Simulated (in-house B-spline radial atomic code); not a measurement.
Inner levels of copernicium as electrons are removed. A shift is the extra binding of the orbital against the neutral atom ([Rn] 5f14 6d10 7s2). Computed with a B-spline radial code for spherical atoms: non-relativistic Hartree-Fock, average of the configuration, point nuclei.

For ions that NIST doesn't list, the configuration is carried over from the isoelectronic series.

This level leaves out relativity, spin-orbit splitting included, which matters for heavy ions.

```csv
ion,configuration,shift of 3d (eV),shift of 4d (eV),shift of 5p (eV),radius of 3d (bohr),radius of 4d (bohr),radius of 5p (bohr),Σ<r²> (bohr²),change of density at nucleus (bohr⁻³)
Cn,[Rn] 5f14 6d10 7s2,0,0,0,0.11167,0.27083,0.5666,92.555,-
Cn+,[Rn] 5f14 6d10 7s1,7.2581,7.263,7.2573,0.11167,0.27083,0.56659,73.725,-12.25
Cn2+,[Rn] 5f14 6d9 7s1,20.431,20.394,20.358,0.11167,0.27084,0.56657,66.198,0.56
Cn3+,[Rn] 5f14 6d7 7s2,39.719,39.541,39.396,0.11167,0.27083,0.56653,64.411,61.19
Cn4+,[Rn] 5f14 6d6 7s2,?,?,?,?,?,?,?,?
Cn5+,[Rn] 5f14 6d5 7s2,?,?,?,?,?,?,?,?
Cn6+,[Rn] 5f14 6d5 7s1,83.274,82.83,82.315,0.11167,0.27083,0.56633,47.567,59.11
Cn7+,[Rn] 5f14 6d5,95.585,95.103,94.475,0.11167,0.27082,0.56627,41.172,7.24
Cn8+,[Rn] 5f14 6d4,113.96,113.3,112.41,0.11167,0.27082,0.56614,38.274,18.28
Cn9+,[Rn] 5f14 6d3,133.03,132.15,130.97,0.11167,0.27081,0.566,35.581,30.17
Cn10+,[Rn] 5f14 6d2,152.77,151.64,150.1,0.11167,0.2708,0.56583,33.065,42.9
Cn11+,[Rn] 5f14 6d1,173.16,171.75,169.8,0.11166,0.27079,0.56563,30.702,56.45
Cn12+,[Rn] 5f14,194.17,192.44,190.02,0.11166,0.27078,0.56541,28.474,70.79
Cn13+,[Rn] 5f13,228.69,226.08,220.6,0.11166,0.27069,0.56357,27.327,110.57
Cn14+,[Rn] 5f12,264.22,260.62,251.82,0.11166,0.27059,0.56168,26.245,151.63
Cn15+,[Rn] 5f11,300.74,296.03,283.67,0.11165,0.27049,0.55975,25.223,193.99
Cn16+,[Rn] 5f10,?,?,?,?,?,?,?,?
Cn17+,[Rn] 5f9,376.67,369.39,349.16,0.11164,0.27024,0.55575,23.332,282.59
Cn18+,[Rn] 5f8,416.06,407.31,382.77,0.11164,0.27011,0.55371,22.453,328.79
Cn19+,[Rn] 5f7,456.37,446.03,416.93,0.11163,0.26996,0.55163,21.615,376.31
Cn20+,[Rn] 5f6,497.6,485.54,451.63,0.11163,0.26981,0.54952,20.813,425.08
```

Question: Fill in the row of Cn4+.

Answer: shift of 3d (eV): 55.181; shift of 4d (eV): 54.899; shift of 5p (eV): 54.636; radius of 3d (bohr): 0.11167; radius of 4d (bohr): 0.27083; radius of 5p (bohr): 0.56647; Σ<r²> (bohr²): 59.139; change of density at nucleus (bohr⁻³): 82.22.

Question: Fill in the row of Cn5+.

Answer: shift of 3d (eV): 71.519; shift of 4d (eV): 71.107; shift of 5p (eV): 70.685; radius of 3d (bohr): 0.11167; radius of 4d (bohr): 0.27083; radius of 5p (bohr): 0.56639; Σ<r²> (bohr²): 54.601; change of density at nucleus (bohr⁻³): 103.89.

Question: Fill in the row of Cn16+.

Answer: shift of 3d (eV): 338.23; shift of 4d (eV): 332.3; shift of 5p (eV): 316.12; radius of 3d (bohr): 0.11165; radius of 4d (bohr): 0.27037; radius of 5p (bohr): 0.55777; Σ<r²> (bohr²): 24.253; change of density at nucleus (bohr⁻³): 237.65.

Run times: 21 timed runs behind this needed 0.09 to 0.26 s of wall time each (median 0.13 s), on one thread (processor not recorded).
